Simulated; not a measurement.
Input (MP2/def2-TZVP):

Input:
```yaml
crystal:
  periodic: [false, false, false]
  atoms:
    - {symbol: Ca, position_ang: [-0.00000000, -0.00000000, -0.60863799]}
    - {symbol: F, position_ang: [0.00000000, 0.00000000, 1.35252886]}
basis:
  gaussian:
    orbitals: def2-TZVP
magnetization: {spin_polarized: true, initial_magnetization: 1}
correlation: {method: mp2, electrons: outside_noble_gas}
relax: {f_tol: 0.003, max_steps: 100}
```

End of the output:

```
second order -7.54399991 eV of doubles, -0.00000000 eV of singles
the calculation of the forces begins
relax step   3: F+E_penalty+E_count = -21131.93387738 eV  Δ(F+E_penalty+E_count) = -1.545e-3 eV  max|allowed force component| = 7.688e-3 eV/Å  Δτ_max = 0.0069 Å  (29 SCF iters, accepted)
these checks for a lower state are left out or cut short: starts, cluster_reference, orbital_swaps, neighbouring_geometries, increment
integrals: 0.02 GiB planned
622 factors; integrals over basis functions are off by at most 2.8e-4 eV
mean field: 0.14 GiB planned
mean field evaluation 32: about -21124.3894 eV, gradient 1.5e-2 eV
mean field -21124.38975919 eV, -776.3070050247 hartree, gradient 3.4e-6 eV, S^2 0.750272; 0 other end points of the search recorded, 0 dependent functions left out
10 core orbitals not correlated, not the lowest: weight in the atoms' cores, before any rotation towards them, 0.785 or more for the frozen orbitals, at most 0.212 for the correlated occupied ones
reference -21124.38975919 eV, -776.3070050247 hartree; 5, 4 occupied and 52, 53 virtual orbitals, 622 factors
densities: 0.13 GiB planned
second order -7.54412020 eV of doubles, -0.00000000 eV of singles
the calculation of the forces begins
relax step   4: F+E_penalty+E_count = -21131.93387940 eV  Δ(F+E_penalty+E_count) = -2.015e-6 eV  max|allowed force component| = 2.940e-5 eV/Å  Δτ_max = 0.0003 Å  (22 SCF iters, accepted)
these checks for a lower state are left out or cut short: cluster_reference
integrals: 0.02 GiB planned
622 factors; integrals over basis functions are off by at most 2.8e-4 eV
mean field: 0.14 GiB planned
mean field -21124.38975919 eV, -776.3070050247 hartree, gradient 3.4e-6 eV, S^2 0.750272; 1 other end points of the search recorded, 0 dependent functions left out
10 core orbitals not correlated, not the lowest: weight in the atoms' cores, before any rotation towards them, 0.785 or more for the frozen orbitals, at most 0.212 for the correlated occupied ones
reference -21124.38975919 eV, -776.3070050247 hartree; 5, 4 occupied and 52, 53 virtual orbitals, 622 factors
densities: 0.13 GiB planned
second order -7.54412020 eV of doubles, -0.00000000 eV of singles
the calculation of the forces begins
Total energy: -21131.93387940 eV, -776.5842463285 hartree
Atom 0 at     0.000000     0.000000    -0.631951 Å, force    -0.000000     0.000000    -0.000029 eV/Å
Atom 1 at    -0.000000    -0.000000     1.375842 Å, force     0.000000    -0.000000     0.000029 eV/Å
Dipole moment:    -0.000000     0.000000    -0.619305 e Å
Checks for a lower state left out: cluster_reference
```
